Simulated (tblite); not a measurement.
C6H12AsP.
Bonds: C1–As2, As2–C3, As2–P4, P4–C5, C5–C6, C6–C7 (double), C7–C8, P4–C8. Hydrogens: H9, H10, H11 on C1; H12, H13, H14 on C3; H15, H16 on C5; H17 on C6; H18 on C7; H19, H20 on C8.

Computed with GFN2-xTB (tblite), gas phase: L-BFGS steps from a force-field or distance-geometry start until the largest atomic force falls under 0.01 eV/Å.

The end geometry, which sets the zero of energy:
```
atom  x, y, z in Å
C1      2.3256   -1.2190    0.4472
As2     1.0784    0.2912    0.7313
C3      2.0998    1.5892   -0.3593
P4     -0.3407   -0.3133   -1.0098
C5     -1.4007   -1.4979   -0.0185
C6     -2.3252   -0.6451    0.7907
C7     -2.4204    0.6239    0.4340
C8     -1.5929    1.0523   -0.7357
H9      1.9414   -2.1312    0.9023
H10     3.2852   -0.9924    0.9115
H11     2.4842   -1.3993   -0.6151
H12     3.0601    1.7908    0.1146
H13     2.2779    1.1999   -1.3606
H14     1.5630    2.5335   -0.4427
H15    -0.7813   -2.1516    0.6032
H16    -1.9722   -2.1396   -0.6991
H17    -2.8942   -1.0949    1.5903
H18    -3.0761    1.3398    0.9066
H19    -1.0955    2.0123   -0.5667
H20    -2.2214    1.1622   -1.6272
```

Question: These geometries come from the run, each turned onto the end geometry. Order them by energy, lowest first.
A.
```
atom  x, y, z in Å
C1      2.0990   -1.1724    0.6658
As2     1.0833    0.5238    0.6668
C3      2.2596    1.5205   -0.5813
P4     -0.3566   -0.0311   -1.0754
C5     -1.2792   -1.4336   -0.2514
C6     -2.2081   -0.7899    0.7270
C7     -2.3990    0.5107    0.5890
C8     -1.6872    1.1758   -0.5454
H9      1.6096   -1.8966    1.3149
H10     3.1047   -1.0082    1.0480
H11     2.1684   -1.5903   -0.3375
H12     2.9739    2.1505   -0.0539
H13     2.8027    0.8317   -1.2250
H14     1.6443    2.1609   -1.2136
H15    -0.5875   -2.1376    0.2182
H16    -1.8432   -1.9930   -1.0063
H17    -2.7014   -1.3969    1.4717
H18    -3.0508    1.0939    1.2213
H19    -1.2577    2.1434   -0.2593
H20    -2.3800    1.3493   -1.3766
```
B.
```
atom  x, y, z in Å
C1      2.2265   -1.2343    0.5336
As2     1.0763    0.3724    0.6918
C3      2.1615    1.5619   -0.4624
P4     -0.3543   -0.1760   -1.0569
C5     -1.3479   -1.4650   -0.1358
C6     -2.2653   -0.7100    0.7712
C7     -2.4221    0.5751    0.5068
C8     -1.6262    1.1308   -0.6310
H9      1.8612   -2.0302    1.1826
H10     3.2402   -0.9921    0.8511
H11     2.2541   -1.6019   -0.4919
H12     2.8510    2.1531    0.1440
H13     2.7364    0.9991   -1.1957
H14     1.5072    2.2455   -1.0017
H15    -0.6939   -2.1577    0.4021
H16    -1.9295   -2.0575   -0.8516
H17    -2.7866   -1.2369    1.5562
H18    -3.0951    1.2265    1.0425
H19    -1.1330    2.0719   -0.3624
H20    -2.2654    1.3361   -1.4957
```
C.
```
atom  x, y, z in Å
C1      1.8722   -0.9761    0.8890
As2     1.0454    0.7854    0.5441
C3      2.4554    1.3503   -0.7230
P4     -0.4491    0.2414   -1.1807
C5     -1.1576   -1.3320   -0.4647
C6     -2.0245   -0.9024    0.6753
C7     -2.3947    0.3672    0.6770
C8     -1.8914    1.1995   -0.4599
H9      1.3282   -1.5237    1.6567
H10     2.8863   -0.8068    1.2489
H11     1.9257   -1.5787   -0.0162
H12     3.3794    1.5596   -0.1834
H13     2.6469    0.5579   -1.4461
H14     2.1641    2.2484   -1.2666
H15    -0.3724   -2.0275   -0.1643
H16    -1.7547   -1.8362   -1.2344
H17    -2.3417   -1.6337    1.4032
H18    -3.0535    0.8070    1.4100
H19    -1.5902    2.2064   -0.1526
H20    -2.6787    1.3050   -1.2154
```
D.
```
atom  x, y, z in Å
C1      2.2543   -1.2094    0.5046
As2     1.0621    0.3608    0.6984
C3      2.1755    1.5724   -0.4038
P4     -0.3602   -0.2227   -1.0512
C5     -1.3754   -1.4826   -0.1060
C6     -2.2952   -0.6945    0.7719
C7     -2.4243    0.5903    0.4878
C8     -1.6416    1.0934   -0.6848
H9      1.9473   -2.0196    1.1643
H10     3.2704   -0.9227    0.7716
H11     2.2549   -1.5761   -0.5211
H12     3.0205    1.9271    0.1879
H13     2.5537    1.0578   -1.2849
H14     1.6061    2.4410   -0.7311
H15    -0.7327   -2.1613    0.4628
H16    -1.9503   -2.0923   -0.8135
H17    -2.8338   -1.1982    1.5609
H18    -3.0751    1.2673    1.0226
H19    -1.1634    2.0579   -0.4859
H20    -2.2979    1.2224   -1.5536
```
E.
```
atom  x, y, z in Å
C1      1.7650   -0.8103    1.0268
As2     1.0690    0.9455    0.4426
C3      2.5272    1.2766   -0.8755
P4     -0.4794    0.2906   -1.2023
C5     -1.1148   -1.3263   -0.5139
C6     -1.9353   -0.9628    0.6834
C7     -2.3618    0.2894    0.7260
C8     -1.9429    1.1598   -0.4184
H9      0.9787   -1.4378    1.4404
H10     2.5058   -0.6444    1.8094
H11     2.2459   -1.3356    0.2035
H12     3.4494    0.8235   -0.5145
H13     2.2748    0.8460   -1.8458
H14     2.7171    2.3412   -1.0118
H15    -0.3075   -2.0286   -0.3054
H16    -1.7519   -1.7831   -1.2814
H17    -2.1993   -1.7164    1.4110
H18    -3.0201    0.6822    1.4877
H19    -1.6723    2.1743   -0.1081
H20    -2.7526    1.2270   -1.1566
```

Answer: D (0.008 eV), B (0.023 eV), A (0.044 eV), C (0.078 eV), E (0.160 eV).

In the order of the answer:

```csv
step,E above end (eV),largest force (eV/Å),rms force component (eV/Å),rms distance from end (Å),rms bond change (Å),bond most changed (Å)
140,0.008,0.05,0.013,0.170,0.001,As2–P4 +0.003
123,0.023,0.08,0.026,0.266,0.001,P4–C5 -0.003
109,0.044,0.06,0.022,0.409,0.002,As2–C3 +0.004
74,0.078,0.05,0.019,0.694,0.005,As2–P4 +0.020
22,0.160,0.11,0.035,0.871,0.007,As2–P4 +0.026
```

The cost below is that of the whole relaxation. Time: 1.6 s. Hardware: an Intel Xeon Platinum 8488C with one thread, shared host with 192 logical CPUs at a one-minute load of 53.
